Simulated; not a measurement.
Reactions of `SB(Cl)Br`.

Gas-phase electronic energies from the program, PBE0-D4/def2-TZVP geometries. CCSD(T)/CBS adds triple-zeta CCSD(T) − MP2 to the extrapolated MP2 energy (def2 sets, frozen cores). This one scheme is used for every species. Functionals use def2-TZVPP. For Br, Ga outer-core shells are correlated without core-valence functions, which leaves a few kJ/mol of doubt a bond. Scalar relativity is left out up to krypton. Each species was taken in one conformer, which may not be the lowest.

```
                                                                  reaction  CCSD(T)/CBS(def2) (kJ/mol)
                               `SB(Cl)Br` + `BCBCC` → `CCB(Cl)Br` + `BCBS`                           ?
               `SB(Cl)Br` + `C=C([SiH3])SC` → `CB(Cl)Br` + `C=C([SiH3])SS`                          38
                       `SB(Cl)Br` + `C=CC(C)Cl` → `ClB(Cl)Br` + `C=CC(C)S`                          -9
                                        `SB(Cl)Br` + CH₄ → `CB(S)Br` + HCl                           ?
                                      `SB(Cl)Br` + HBr → `ClB(Br)Br` + H₂S                           4
                           `SB(Cl)Br` + `CC[SiH3]` → `ClBBr` + `CC[SiH2]S`                           8
     `SB(Cl)Br` + `[NH2][Ga]([NH2])[F]` → `NB(S)Br` + `[NH2][Ga]([F])[Cl]`                        -110
`SB(Cl)Br` + `C[N](C)[Ga]([OH])[SH]` → `SB(S)Br` + `C[N](C)[Ga]([OH])[Cl]`                         -26
                                        `SB(Cl)Br` + H₂S → `SB(S)Br` + HCl                           8
                                       `SB(Cl)Br` + HCl → `SB(Cl)Cl` + HBr                           ?
```

Problem. Fill in the missing values. (Estimate.)

Solution. Computed: `SB(Cl)Br` + `BCBCC` → `CCB(Cl)Br` + `BCBS`: -34.8 kJ/mol; `SB(Cl)Br` + CH₄ → `CB(S)Br` + HCl: +69.1 kJ/mol; `SB(Cl)Br` + HCl → `SB(Cl)Cl` + HBr: -5.5 kJ/mol.

Largest T1 diagnostic: 0.014, for `BCBS`.

Wall-clock times of runs on species here (2 to 15 atoms): PBE0-D4/def2-TZVPP single point (26 runs), 0.2 to 9.6 s each on 2 to 4 threads, plus one NVIDIA H100 GPU for 2 of the runs; PBE0-D4/def2-TZVP vibrational analysis (19 runs), 1.5 s to 5.5 min each on 2 to 4 threads, plus one NVIDIA H100 GPU for one of the runs. They ran on various AMD EPYC, Arm Neoverse and Intel Xeon processors (where recorded). Some hosts and some GPUs were shared with other jobs. The program was a development build.
